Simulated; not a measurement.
Q: Species: Ra32+. Configuration: [Kr] 4d10 4f10. Calculated with a radial shooting solver on a logarithmic mesh with Libxc functionals: scalar-relativistic Kohn-Sham, PBE, spin-polarised, spherical densities, finite nucleus; open shells are filled with parallel spins first (spin-orbit coupling, left out, can overturn this in heavy ions); Fermi nuclear charge, rms radius 5.7211 fm. Some entries of the table are withheld. Estimate them.

orbital  occ.  eigenvalue (hartree)  <r> (bohr)  r(max) (bohr)
1s down     1             -3865.320     0.01457       0.008785
1s up       1             -3865.320     0.01457       0.008785
2s up       1             -741.8693     0.06120        0.05165
2s down     1             -741.8625     0.06119        0.05165
2p up       3             -631.5268     0.05638        0.04363
2p down     3             -631.5210     0.05638        0.04363
3s up       1             -212.4374      0.1576         0.1458
3s down     1             -212.2541      0.1575         0.1457
3p up       3             -181.3812      0.1607         0.1474
3p down     3             -181.1899      0.1606         0.1473
3d up       5             -152.6118      0.1458         0.1202
3d down     5             -152.4648      0.1457         0.1201
4s up       1             -78.72547      0.3363         0.3222
4s down     1             -78.45520      0.3366         0.3223
4p up       3                   (1)      0.3570         0.3406
4p down     3                   (2)      0.3574         0.3408
4d up       5             -57.16774      0.3651         0.3413
4d down     5             -56.91712      0.3656         0.3415
4f up       7                   (3)      0.3512         0.2927
4f down     3                   (4)      0.3521         0.2932

A: 
(1) 4p up eigenvalue (hartree): -68.23127
(2) 4p down eigenvalue (hartree): -67.97792
(3) 4f up eigenvalue (hartree): -45.53343
(4) 4f down eigenvalue (hartree): -45.24877

Run time: the calculation behind this took 0.21 s of wall time on one thread (processor not recorded).
